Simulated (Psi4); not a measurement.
HF$_{2}$O, charge +1, singlet, at a GFN2-xTB geometry, atoms displaced at random by about 0.05 Å a coordinate. Base run: HF/6-31G* run with Psi4.

Here is a job for Psi4.
```
memory 2 GB

molecule mol {
1 1
F    -0.067548    1.110441   -0.281515
O     0.162902    0.088501    0.460151
F    -0.101340   -1.076917   -0.247270
H    -0.702673    0.023017    1.294681
}

set {
  basis 6-31g*
  reference rhf
}

optimize('scf')
print_variables()
```

Each row names what was changed in the base input (with any setting that the change needs).

```
change                       ΔE vs base (kcal/mol)  optimiser steps
---------------------------  ---------------------  ---------------
base                                         0.000                8
step_type = nr                               0.000                7
intrafrag_hess = simple                      0.000                9
g_convergence = gau_tight                    0.000               10
intrafrag_hess = lindh                       0.000               11
hess_update = none                           0.000               13
intrafrag_step_limit = 0.05                  0.000               10
```
